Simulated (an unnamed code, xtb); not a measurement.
C5H3FN2O: which of two isomers lies lower

Structure a: `Cc1nc(C#N)oc1F`, a singlet. Structure b: `Cc1nc(C#N)c(F)o1`, a singlet. Both are isolated molecules in the gas phase, relaxed with PBE-D3(BJ)/def2-SVP.

Runs give these differences E(b) − E(a): GFN2-xTB −3.3 kcal/mol; HF/STO-3G −6.1 kcal/mol (at GFN2-xTB geometries); r2SCAN-D4/def2-SVP −5.0 kcal/mol (at GFN2-xTB geometries).

Question: Estimate E(b) − E(a) at the level CCSD(T)/def2-SVP + ΔMP2/def2-TZVPP.

Answer: Calculated at CCSD(T)/def2-SVP + ΔMP2/def2-TZVPP: E(b) − E(a) = −5.6 kcal/mol, so structure b lies lower.

How the difference moves with the method:

```tsv
level	geometry	E(b) − E(a) (kcal/mol)	departure from the last row (kcal/mol)	job, with rough time for the two
GFN2-xTB	GFN2-xTB	−3.3	+2.3	optimisation
HF/STO-3G	GFN2-xTB	−6.1	−0.4	single point, 0.4 s
r2SCAN-D4/def2-SVP	GFN2-xTB	−5.0	+0.7	single point, 3.7 s
PBE-D3(BJ)/def2-SVP	PBE-D3(BJ)/def2-SVP	−4.5	+1.2	optimisation, 30 s
HF/def2-SVP	PBE-D3(BJ)/def2-SVP	−8.7	−3.0	part of the CCSD(T) run
MP2/def2-SVP	PBE-D3(BJ)/def2-SVP	−4.9	+0.8	part of the CCSD(T) run
CCSD(T)/def2-SVP	PBE-D3(BJ)/def2-SVP	−5.8	−0.2	single point
CCSD(T)/def2-SVP + ΔMP2/def2-TZVPP	PBE-D3(BJ)/def2-SVP	−5.6		single point, 1.7 min
```

As drawn, both hold the same kinds of bond in the same numbers.

The levels shown agree on the order. The largest departure from CCSD(T)/def2-SVP + ΔMP2/def2-TZVPP is that of HF/def2-SVP, 3.0 kcal/mol. The last row adds to CCSD(T) the change of the MP2 difference between the two basis sets, here +0.2 kcal/mol.

With thermal terms from frequencies at re-optimised GFN2-xTB minima (ideal gas, soft modes damped towards free rotors, one conformer each, 298.15 K, 1 atm): the zero-point term adds 0.0 kcal/mol; ΔH is −5.7 and ΔG −5.6 kcal/mol.

The correlated steps freeze 9 core orbitals. Run with the unnamed code, xtb 6.7.1; the last row on 4 threads of Arm Neoverse V1 on a shared host.
